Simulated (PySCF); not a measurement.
Compound: Mo(CO)6, C6MoO6 (singlet state).
Bonds: Mo1–C2, Mo1–C4, Mo1–C6, Mo1–C8, Mo1–C10, Mo1–C12, C2–O3, C4–O5, C6–O7, C8–O9, C10–O11, C12–O13.

Computed with PBE0-D3(BJ)/def2-SVP geometry optimisation, gas phase, def2 core potentials past Kr (PySCF).

Q: How far are the bound atoms from Mo1?

A: 6 atoms: C8 2.053 Å, C10 2.053 Å, C4 2.053 Å, C2 2.053 Å, C6 2.053 Å, C12 2.053 Å. The nearest atom not counted as bound is O9, at 3.19 Å (others tie with it).

Q: List the angles at Mo1.

A: 
| angle | degrees | distance of the outer atoms (Å) |
| --- | --- | --- |
| C10–Mo1–C12 | 179.9 | 4.11 |
| C6–Mo1–C8 | 179.9 | 4.11 |
| C2–Mo1–C4 | 179.9 | 4.11 |
| C4–Mo1–C12 | 90.1 | 2.91 |
| C2–Mo1–C6 | 90.1 | 2.91 |
| C8–Mo1–C10 | 90.0 | 2.90 |
| C4–Mo1–C6 | 90.0 | 2.90 |
| C6–Mo1–C12 | 90.0 | 2.90 |
| C6–Mo1–C10 | 90.0 | 2.90 |
| C2–Mo1–C8 | 90.0 | 2.90 |
| C2–Mo1–C10 | 90.0 | 2.90 |
| C2–Mo1–C12 | 90.0 | 2.90 |
| C4–Mo1–C10 | 90.0 | 2.90 |
| C8–Mo1–C12 | 89.9 | 2.90 |
| C4–Mo1–C8 | 89.9 | 2.90 |

Q: What is the shape at Mo1?

A: Octahedral: the three widest angles are 179.9°, 179.9° and 179.9°, the others run from 89.9° to 90.1°.

Q: What are the other bond lengths?

A: C2–O3 and 5 like bonds 1.141 Å.

Q: Give some angles away from the centre.

A: Mo1–C2–O3 179.9°.

Q: What are the rotational constants (commonest isotopes, rigid rotor)?

A: A = 591.4, B = 591.2, C = 590.8 MHz: a spherical top.

Point group: Oh (every atom within 0.08 Å of its image). Charge 0, singlet. Not checked by PBE0-D3(BJ)/def2-SVP frequencies.

On one thread of an Arm Neoverse V2, no GPU, shared host with 96 logical CPUs at a one-minute load of 21, this took 3.8 min wall and 1.0 GiB of memory at its peak. That covers the optimisation of the geometry.
